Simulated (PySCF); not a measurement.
PySCF input file for HO₄S, SMILES O=S(=O)([O-])O, charge -1, HF/def2-SVPD. Geometry optimised at B3LYP-D3(BJ)/def2-SVPD. Other conformers were not sampled.

```python
import numpy as np
from pyscf import gto, scf, dft, lo
from pyscf.data import radii
from pyscf.prop.polarizability import rks as pol

mol = gto.M(
    atom='''
    O     1.43490179   -0.27152463   -0.55283126
    S    -0.15132367    0.02721981    0.02901065
    O     0.06348934    0.00451253    1.50748353
    O    -0.94382764   -1.10194897   -0.51097773
    O    -0.49652320    1.35382346   -0.53410443
    H     1.95685657   -0.31441619    0.25926876
    ''',
    basis='def2-SVPD',
    charge=-1,
    spin=0,
    max_memory=1600,
    verbose=4,
)
mf = scf.RHF(mol).density_fit(auxbasis='def2-universal-jkfit')
mf.conv_tol = 1e-10
mf.max_cycle = 100
mf.kernel()
mf.analyze()

# [left out here: the lines that compute and print the populations, bond orders and multipoles]
```

Program output:

```
PySCF version 2.14.0

[INPUT] verbose = 4
[INPUT] num. atoms = 6
[INPUT] num. electrons = 50
[INPUT] charge = -1
[INPUT] spin (= nelec alpha-beta = 2S) = 0
[INPUT] symmetry False subgroup None
[INPUT] Mole.unit = angstrom
[INPUT] Symbol           X                Y                Z      unit          X                Y                Z       unit  Magmom
[INPUT]  1 O      1.434901790000  -0.271524630000  -0.552831260000 AA    2.711571398748  -0.513107186774  -1.044699674498 Bohr   0.0
[INPUT]  2 S     -0.151323670000   0.027219810000   0.029010650000 AA   -0.285960292464   0.051437986063   0.054822183196 Bohr   0.0
[INPUT]  3 O      0.063489340000   0.004512530000   1.507483530000 AA    0.119977464429   0.008527445829   2.848731008993 Bohr   0.0
[INPUT]  4 O     -0.943827640000  -1.101948970000  -0.510977730000 AA   -1.783575748395  -2.082381756547  -0.965607965452 Bohr   0.0
[INPUT]  5 O     -0.496523200000   1.353823460000  -0.534104430000 AA   -0.938292862493   2.558355560411  -1.009311094617 Bohr   0.0
[INPUT]  6 H      1.956856570000  -0.314416190000   0.259268760000 AA    3.697922982356  -0.594160488229   0.489946949056 Bohr   0.0

nuclear repulsion = 270.14546340764
number of shells = 51
number of NR pGTOs = 187
number of NR cGTOs = 127
basis = def2-SVPD
ecp = {}


******** <class 'pyscf.df.df_jk.DFRHF'> ********
method = DFRHF
initial guess = minao
damping factor = 0
level_shift factor = 0
DIIS = <class 'pyscf.scf.diis.CDIIS'>
diis_start_cycle = 1
diis_space = 8
diis_damp = 0
SCF conv_tol = 1e-10
SCF conv_tol_grad = None
SCF max_cycles = 100
direct_scf = False
Set gradient conv threshold to 1e-05
Initial guess from minao.
******** <class 'pyscf.df.df.DF'> ********
auxbasis = def2-universal-jkfit
init E= -698.190067016817
  HOMO = -0.427178523906806  LUMO = 0.0351708368196739  gap/eV = 12.58117
cycle= 1 E= -696.990846450782  delta_E=  1.2  |g|= 1.05  |ddm|= 3.11
  HOMO = -0.197167843911243  LUMO = 0.199005069418389  gap/eV = 10.78041
cycle= 2 E= -697.1066970063  delta_E= -0.116  |g|= 0.717  |ddm|= 1.55
  HOMO = -0.257420614979214  LUMO = 0.205825168732404  gap/eV = 12.60556
cycle= 3 E= -697.200405408252  delta_E= -0.0937  |g|= 0.0597  |ddm|= 0.652
  HOMO = -0.257309743219662  LUMO = 0.207097124875743  gap/eV = 12.63715
cycle= 4 E= -697.201360293004  delta_E= -0.000955  |g|= 0.0227  |ddm|= 0.0955
  HOMO = -0.259864179927142  LUMO = 0.207292814238945  gap/eV = 12.71199
cycle= 5 E= -697.201490238824  delta_E= -0.00013  |g|= 0.00653  |ddm|= 0.0269
  HOMO = -0.259756897683179  LUMO = 0.207036174185135  gap/eV = 12.70209
cycle= 6 E= -697.201503718625  delta_E= -1.35e-05  |g|= 0.00137  |ddm|= 0.00816
  HOMO = -0.259862387691394  LUMO = 0.207043514154971  gap/eV = 12.70516
cycle= 7 E= -697.20150504108  delta_E= -1.32e-06  |g|= 0.000323  |ddm|= 0.00328
  HOMO = -0.259878555561215  LUMO = 0.207040721150609  gap/eV = 12.70552
cycle= 8 E= -697.201505114645  delta_E= -7.36e-08  |g|= 7.34e-05  |ddm|= 0.000944
  HOMO = -0.259889256576617  LUMO = 0.207040855043588  gap/eV = 12.70582
cycle= 9 E= -697.201505117061  delta_E= -2.42e-09  |g|= 3.13e-05  |ddm|= 0.000167
  HOMO = -0.259888281332179  LUMO = 0.207041097660387  gap/eV = 12.70580
cycle= 10 E= -697.201505117295  delta_E= -2.34e-10  |g|= 8.05e-06  |ddm|= 3.68e-05
  HOMO = -0.259887773818928  LUMO = 0.207041009490624  gap/eV = 12.70578
cycle= 11 E= -697.201505117317  delta_E= -2.18e-11  |g|= 1.9e-06  |ddm|= 1.1e-05
  HOMO = -0.259888011080466  LUMO = 0.207040974151459  gap/eV = 12.70578
Extra cycle  E= -697.201505117319  delta_E= -1.93e-12  |g|= 9.69e-07  |ddm|= 3.69e-06
converged SCF energy = -697.201505117319
**** SCF Summaries ****
Total Energy =                        -697.201505117318789
Nuclear Repulsion Energy =             270.145463407639681
One-electron Energy =                -1510.026664584504488
Two-electron Energy =                  542.679696059546018
Two-electron Coulomb Energy =          601.244100791462529
DFT Exchange-Correlation Energy =      -58.564404731916511
HOMO-LUMO gap [eV] =                    12.705784861072782
**** MO energy ****
MO #1   energy= -92.0428945512541  occ= 2
MO #2   energy= -20.430816474155   occ= 2
MO #3   energy= -20.3682318408332  occ= 2
MO #4   energy= -20.3640334788338  occ= 2
MO #5   energy= -20.363890942765   occ= 2
MO #6   energy= -9.02871568730684  occ= 2
MO #7   energy= -6.72096474425588  occ= 2
MO #8   energy= -6.72009160584309  occ= 2
MO #9   energy= -6.71992967488798  occ= 2
MO #10  energy= -1.29770034030102  occ= 2
MO #11  energy= -1.16368595361664  occ= 2
MO #12  energy= -1.12490311866515  occ= 2
MO #13  energy= -1.12385784876414  occ= 2
MO #14  energy= -0.65546108909322  occ= 2
MO #15  energy= -0.545011527898923 occ= 2
MO #16  energy= -0.4985440110493   occ= 2
MO #17  energy= -0.484331276889574 occ= 2
MO #18  energy= -0.454084482062153 occ= 2
MO #19  energy= -0.384321370479366 occ= 2
MO #20  energy= -0.341915852786137 occ= 2
MO #21  energy= -0.340650871262217 occ= 2
[...]
MO #84  energy= 1.50929548705891   occ= 0
MO #85  energy= 1.51372421088946   occ= 0
MO #86  energy= 1.60759427033988   occ= 0
MO #87  energy= 1.63205402630637   occ= 0
MO #88  energy= 1.63613866142541   occ= 0
MO #89  energy= 1.80531126190122   occ= 0
MO #90  energy= 1.83956436694866   occ= 0
MO #91  energy= 1.84992030107897   occ= 0
MO #92  energy= 1.9260728619203    occ= 0
MO #93  energy= 1.9403883006351    occ= 0
MO #94  energy= 1.95106496538641   occ= 0
MO #95  energy= 2.01588716467097   occ= 0
MO #96  energy= 2.04066443314574   occ= 0
MO #97  energy= 2.05196111108579   occ= 0
MO #98  energy= 2.1123595769603    occ= 0
MO #99  energy= 2.1224980345342    occ= 0
MO #100 energy= 2.17541725577864   occ= 0
MO #101 energy= 2.21416945927946   occ= 0
MO #102 energy= 2.27462892438816   occ= 0
MO #103 energy= 2.31623655531119   occ= 0
MO #104 energy= 2.35971168311698   occ= 0
MO #105 energy= 2.38419361939966   occ= 0
MO #106 energy= 2.56365081069171   occ= 0
MO #107 energy= 2.79208863104841   occ= 0
MO #108 energy= 3.3418684873724    occ= 0
MO #109 energy= 3.34647452214269   occ= 0
MO #110 energy= 3.39497918219827   occ= 0
MO #111 energy= 3.40109124101139   occ= 0
MO #112 energy= 3.40310835410648   occ= 0
MO #113 energy= 3.40759150335502   occ= 0
MO #114 energy= 3.41393924451989   occ= 0
MO #115 energy= 3.43169967977616   occ= 0
MO #116 energy= 3.44978765084596   occ= 0
MO #117 energy= 3.45990971029712   occ= 0
MO #118 energy= 3.4994933581746    occ= 0
MO #119 energy= 3.55626256779173   occ= 0
MO #120 energy= 3.56718989477775   occ= 0
MO #121 energy= 3.58365973099521   occ= 0
MO #122 energy= 3.62912156144538   occ= 0
MO #123 energy= 3.64340933254778   occ= 0
MO #124 energy= 3.88672239776404   occ= 0
MO #125 energy= 4.08060370615056   occ= 0
MO #126 energy= 4.09651911833904   occ= 0
MO #127 energy= 4.45844863693716   occ= 0
 ** Mulliken pop on meta-lowdin orthogonal AOs  **
 ** Mulliken pop  **
pop of  0 O 1s            1.99998
pop of  0 O 2s            1.70445
pop of  0 O 3s            0.00639
pop of  0 O 4s            0.00284
pop of  0 O 2px           1.40837
pop of  0 O 2py           1.93785
pop of  0 O 2pz           1.64807
pop of  0 O 3px           0.00563
pop of  0 O 3py           0.00738
pop of  0 O 3pz           0.00501
pop of  0 O 4px           0.00242
pop of  0 O 4py           0.00264
pop of  0 O 4pz           0.00240
pop of  0 O 3dxy          0.00140
pop of  0 O 3dyz          0.00288
pop of  0 O 3dz^2         0.00406
pop of  0 O 3dxz          0.00452
pop of  0 O 3dx2-y2       0.00247
pop of  0 O 4dxy          0.00215
pop of  0 O 4dyz          0.00122
pop of  0 O 4dz^2         0.00127
pop of  0 O 4dxz          0.00244
pop of  0 O 4dx2-y2       0.00126
pop of  1 S 1s            1.99999
pop of  1 S 2s            1.99997
pop of  1 S 3s            1.02106
pop of  1 S 4s            0.01721
pop of  1 S 5s            0.00126
pop of  1 S 2px           1.99997
pop of  1 S 2py           1.99998
pop of  1 S 2pz           1.99998
pop of  1 S 3px           0.80583
pop of  1 S 3py           0.80161
pop of  1 S 3pz           0.79822
pop of  1 S 4px           0.00968
pop of  1 S 4py           0.01738
pop of  1 S 4pz           0.01676
pop of  1 S 5px           0.00321
pop of  1 S 5py           0.00731
pop of  1 S 5pz           0.00648
pop of  1 S 3dxy          0.03521
pop of  1 S 3dyz          0.04347
pop of  1 S 3dz^2         0.03886
pop of  1 S 3dxz          0.03423
pop of  1 S 3dx2-y2       0.04202
pop of  1 S 4dxy          0.00352
pop of  1 S 4dyz          0.00429
pop of  1 S 4dz^2         0.00583
pop of  1 S 4dxz          0.00369
pop of  1 S 4dx2-y2       0.00517
pop of  2 O 1s            1.99998
pop of  2 O 2s            1.79459
pop of  2 O 3s            0.01036
pop of  2 O 4s            0.00254
pop of  2 O 2px           1.81374
pop of  2 O 2py           1.85218
pop of  2 O 2pz           1.43648
pop of  2 O 3px           0.01075
pop of  2 O 3py           0.01154
pop of  2 O 3pz           0.00205
pop of  2 O 4px           0.00315
pop of  2 O 4py           0.00271
pop of  2 O 4pz           0.00148
pop of  2 O 3dxy          0.00037
pop of  2 O 3dyz          0.00518
pop of  2 O 3dz^2         0.01092
pop of  2 O 3dxz          0.00552
pop of  2 O 3dx2-y2       0.00048
pop of  2 O 4dxy          0.00096
pop of  2 O 4dyz          0.00130
pop of  2 O 4dz^2         0.00152
pop of  2 O 4dxz          0.00060
pop of  2 O 4dx2-y2       0.00097
pop of  3 O 1s            1.99998
pop of  3 O 2s            1.78868
pop of  3 O 3s            0.01084
pop of  3 O 4s            0.00215
pop of  3 O 2px           1.69715
pop of  3 O 2py           1.60320
pop of  3 O 2pz           1.78022
pop of  3 O 3px           0.00756
pop of  3 O 3py           0.00610
pop of  3 O 3pz           0.01011
pop of  3 O 4px           0.00229
pop of  3 O 4py           0.00203
pop of  3 O 4pz           0.00272
pop of  3 O 3dxy          0.00743
pop of  3 O 3dyz          0.00543
pop of  3 O 3dz^2         0.00290
pop of  3 O 3dxz          0.00314
pop of  3 O 3dx2-y2       0.00472
pop of  3 O 4dxy          0.00121
pop of  3 O 4dyz          0.00106
pop of  3 O 4dz^2         0.00104
pop of  3 O 4dxz          0.00090
pop of  3 O 4dx2-y2       0.00103
pop of  4 O 1s            1.99998
pop of  4 O 2s            1.78902
pop of  4 O 3s            0.01087
pop of  4 O 4s            0.00216
pop of  4 O 2px           1.79269
pop of  4 O 2py           1.51216
pop of  4 O 2pz           1.77616
pop of  4 O 3px           0.00995
pop of  4 O 3py           0.00385
pop of  4 O 3pz           0.01001
pop of  4 O 4px           0.00268
pop of  4 O 4py           0.00164
pop of  4 O 4pz           0.00271
pop of  4 O 3dxy          0.00556
pop of  4 O 3dyz          0.00701
pop of  4 O 3dz^2         0.00290
pop of  4 O 3dxz          0.00174
pop of  4 O 3dx2-y2       0.00640
pop of  4 O 4dxy          0.00095
pop of  4 O 4dyz          0.00124
pop of  4 O 4dz^2         0.00106
pop of  4 O 4dxz          0.00075
pop of  4 O 4dx2-y2       0.00128
pop of  5 H 1s            0.63783
pop of  5 H 2s            0.01656
pop of  5 H 2px           0.00280
pop of  5 H 2py           0.00364
pop of  5 H 2pz           0.00241
pop of  5 H 3px           0.00119
pop of  5 H 3py           0.00097
pop of  5 H 3pz           0.00126
 [note: PySCF takes these on meta-Lowdin orbitals]
 ** Mulliken atomic charges  **
charge of    0O =     -0.75712
charge of    1S =      2.27782
charge of    2O =     -0.96939
charge of    3O =     -0.94191
charge of    4O =     -0.94274
charge of    5H =      0.33334

WARN: System has nonzero charge -1; the dipole moment is origin-dependent.
Location of origin: [0. 0. 0.]

Dipole moment(X, Y, Z, Debye):  2.55029, -0.39536,  0.57286
Mulliken charges [-0.8226  2.5525 -1.0394 -1.0146 -1.0111  0.3352] spin [0. 0. 0. 0. 0. 0.]
lowdin charges [-0.2896  1.241  -0.6407 -0.6265 -0.6276 -0.0566] spin [0. 0. 0. 0. 0. 0.]
meta_lowdin charges [-0.7571  2.2778 -0.9694 -0.9419 -0.9427  0.3333] spin [0. 0. 0. 0. 0. 0.]
IAO charges [-0.8071  2.4694 -1.0236 -1.0017 -1.0023  0.3653] spin [0. 0. 0. 0. 0. 0.]
bond order O1-S2: Mayer 0.612, Wiberg (Lowdin) 1.128
bond order O1-O3: Mayer 0.013, Wiberg (Lowdin) 0.300
bond order S2-O3: Mayer 1.143, Wiberg (Lowdin) 1.969
bond order O1-O4: Mayer -0.015, Wiberg (Lowdin) 0.280
bond order S2-O4: Mayer 1.202, Wiberg (Lowdin) 2.033
bond order O3-O4: Mayer 0.017, Wiberg (Lowdin) 0.321
bond order O1-O5: Mayer -0.016, Wiberg (Lowdin) 0.279
bond order S2-O5: Mayer 1.201, Wiberg (Lowdin) 2.032
bond order O3-O5: Mayer 0.016, Wiberg (Lowdin) 0.322
bond order O4-O5: Mayer 0.037, Wiberg (Lowdin) 0.335
bond order O1-H6: Mayer 0.828, Wiberg (Lowdin) 1.346
bond order S2-H6: Mayer 0.007, Wiberg (Lowdin) 0.138
dipole / D [ 2.5503 -0.3954  0.5729] traceless quadrupole (Buckingham) / D A [[ 7.2503 -1.7803  1.2287]
 [-1.7803 -3.8343 -0.1759]
 [ 1.2287 -0.1759 -3.4159]]
ESP charges [-0.669   1.3463 -0.7261 -0.6736 -0.6751  0.3975]
Isotropic polarizability 37.3705802064
Polarizability anisotropy 1.87114960039
 [note: both in bohr^3. PySCF takes this anisotropy from the diagonal elements alone; with the off-diagonal ones (xy -0.31, xz 0.85, yz -0.11) the rotation-invariant anisotropy is larger]
```

Self-consistency was reached.

Cost: around 5 core-seconds (rough).
